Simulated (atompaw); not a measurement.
# PBE PAW (atompaw) dataset for einsteinium, scalar-relativistic all-electron reference.

atompaw 4.2.0.5 input, output lines left out:

```
Es 99
GGA-PBE scalarrelativistic loggrid 2001 logderivrange -7 5 301
7 7 6 5 0 0
7 1 0
6 2 1
5 3 10
0 0 0
c
c
c
c
c
v
v
c
c
c
c
v
v
c
c
c
v
c
v
3
3.00 2.25 2.65 2.25
n
n
y
0.95
n
y
-0.15
n
custom polynom2 7 10 vanderbiltortho besselshape
4 1 troulliermartins
1.55
2.45
2.80
3.00
3.00
3.00
1.40
1.40
```

Calculated quality:

| Item | Value |
| --- | --- |
| Ghost test | no extra level below or beside the all-electron valence levels (s, p, d, f tested) (spherical-Bessel basis up to 400 Ry, 20 bohr box) |
| Lowest eigenvalue of the overlap operator | 0.36 (s channel) |
| Overlap eigenvalues printed by atompaw (projector basis) | 0.247, 0.588, 3.12, 4.54, 113, 640, 1.46e+04, 8.27e+04 |
| Share of each valence orbital outside the PAW sphere | 6s 0 %, 7s 66 %, 6p 2 %, 7p 94 %, 6d 46 %, 5f 1 % |

Generation and tests took about 12 s on one core of a shared server CPU.
